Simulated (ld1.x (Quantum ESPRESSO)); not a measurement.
# How hard is this Rn (Z = 86) TM potential?

ld1.x (Quantum ESPRESSO) 7.5 input, shortened:

```
&input
   title='Rn', zed=86., rel=1, dft='PBE', iswitch=3,
   config='[Rn] 6d-2'
 /
 &inputp
   pseudotype=2, tm=.true., lloc=0,
   nlcc=.true., new_core_ps=.true., rcore=1.25
 /
3
6P  2  1   6.00   0.00  1.75  1.75  0.0
6D  3  2  -2.00   0.05  1.75  1.75  0.0
6S  1  0   2.00   0.00  1.60  1.60  0.0
 &test
   configts(1)='6s2 6p6'
 /
```

The pseudo-atom Hamiltonian at the reference potential is diagonalised in spherical Bessel functions j_l(qr) that vanish at 20 bohr, with q² up to the cutoff. All-electron valence levels (Ry): 6p -0.5671, 6s -1.6080.

How do the lowest levels (Ry) of each channel move with the cutoff, and are there ghosts?

| cutoff (Ry) | p #1 | d #1 | d #2 | s #1 | s #2 | f #1 | f #2 | Σ f·Δε (mRy) |
| --- | --- | --- | --- | --- | --- | --- | --- | --- |
| 8 | -0.5388 | -0.0016 | 0.0817 | -1.4921 | -0.0450 | 0.1158 | 0.2414 | 401.4 |
| 15 | -0.5493 | -0.0057 | 0.0810 | -1.5808 | -0.0525 | 0.1158 | 0.2413 | 160.8 |
| 21 | -0.5524 | -0.0225 | 0.0791 | -1.5851 | -0.0527 | 0.1158 | 0.2413 | 133.9 |
| 35 | -0.5655 | -0.0610 | 0.0763 | -1.6050 | -0.0540 | 0.1158 | 0.2413 | 15.4 |
| 45 | -0.5658 | -0.0839 | 0.0752 | -1.6060 | -0.0541 | 0.1158 | 0.2413 | 11.4 |
| 60 | -0.5666 | -0.1403 | 0.0734 | -1.6073 | -0.0541 | 0.1158 | 0.2413 | 3.9 |
| 80 | -0.5669 | -0.4270 | 0.0699 | -1.6079 | -0.0542 | 0.1158 | 0.2413 | 1.4 |
| 110 | -0.5670 | -3.0048 | 0.0639 | -1.6080 | -0.0542 | 0.1158 | 0.2413 | 0.3 |
| 400 | -0.5670 | -4.8423 | 0.0615 | -1.6081 | -0.0542 | 0.1158 | 0.2413 | 0.0 |

Result: ghost state, extra bound levels that the all-electron valence spectrum of the same l lacks: d at -65.9 eV (a true bound ghost makes a file unfit for plane-wave use); 10 mRy is reached at 50 Ry and 1 mRy at 90 Ry.

Timing: the calculation behind this took 1.8 s on one thread (processor not recorded).
